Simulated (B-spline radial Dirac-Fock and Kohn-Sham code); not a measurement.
**Binding energies of Po⁴⁺**

System: Po⁴⁺, configuration [Xe] 4f14 5d10 6s2; nuclear rms radius 5.5628 fm (A = 209).

The computed values come from a radial B-spline solver: Dirac-Fock (average of configuration) total-energy differences with a finite nucleus, the Breit interaction including its frequency dependence, and self-energy and vacuum-polarisation corrections. Correlation energy is missing from these numbers. Energies are counted from the vacuum level.

All terms are in eV, carry their sign (relaxation lowers the binding energy) and add up to the binding energy; ⟨r⟩ is the mean radius of the orbital in the initial state.

```
  subshell  −ε (Koopmans)  relaxation    Breit  self-energy  vacuum polarisation  binding energy  ⟨r⟩ (bohr)
    K (1s)        93778.3      -95.51  -350.59      -238.37                52.55         93146.4       0.016
   L1 (2s)        17112.8      -56.73   -41.45       -36.74                 7.70         16985.6       0.065
L2 (2p1/2)        16421.0      -61.93   -68.60        -1.74                 0.61         16289.4       0.053
L3 (2p3/2)        13961.0      -57.39   -39.03        -3.13                -0.25         13861.2       0.062
   M1 (3s)         4258.4      -31.22    -7.82        -8.57                 1.76          4212.6       0.168
M2 (3p1/2)         3947.1      -32.58   -13.36        -0.60                 0.15          3900.7       0.159
M3 (3p3/2)         3387.7      -30.08    -7.02        -0.80                -0.08          3349.7       0.175
M4 (3d3/2)         2885.2      -33.40    -5.83         0.59                -0.08          2846.5       0.152
M5 (3d5/2)         2768.1      -32.54    -3.76         0.29                -0.08          2732.0       0.157
   N1 (4s)         1062.4      -12.84    -1.65        -2.17                 0.45          1046.2       0.370
N2 (4p1/2)          925.5      -12.88    -2.91        -0.10                 0.03           909.6       0.371
N3 (4p3/2)          784.8      -11.49    -1.29        -0.15                -0.03           771.9       0.404
N4 (4d3/2)          562.5      -11.49    -0.83         0.17                -0.03           550.4       0.407
N5 (4d5/2)          536.0      -11.06    -0.37         0.10                -0.02           524.7       0.418
N6 (4f5/2)          245.2      -11.26     0.14         0.14                -0.02           234.2       0.425
N7 (4f7/2)          239.0      -11.03     0.33         0.11                -0.02               ?       0.430
   O1 (5s)          237.8       -3.26    -0.29        -0.45                 0.09           233.9       0.818
O2 (5p1/2)          187.3       -2.99    -0.49         0.00                 0.00           183.8       0.868
O3 (5p3/2)          159.4       -2.44    -0.17        -0.01                -0.01           156.8       0.950
O4 (5d3/2)          85.12       -1.79    -0.04         0.05                -0.01           83.32       1.129
O5 (5d5/2)          81.44       -1.63     0.02         0.03                -0.01           79.86       1.166
   P1 (6s)          57.02       -0.30    -0.05        -0.08                 0.02           56.60       1.919
```

Q: Which binding energy belongs in the row of N7 (4f7/2)?

A: 228.4 eV, the sum of the terms in that row (to rounding).

For the deepest level, K (1s), the Breit terms make up -0.376 % of the binding energy, QED -0.199 % and orbital relaxation -0.103 %.

Going to the tabulated ground configuration of the next ion removes an electron from P1 (6s), computed at 56.60 eV. NIST lists 57 ± 1.9 eV as the ionisation energy of this species (theoretical), +0.40 eV from the computed value, within the stated uncertainty.
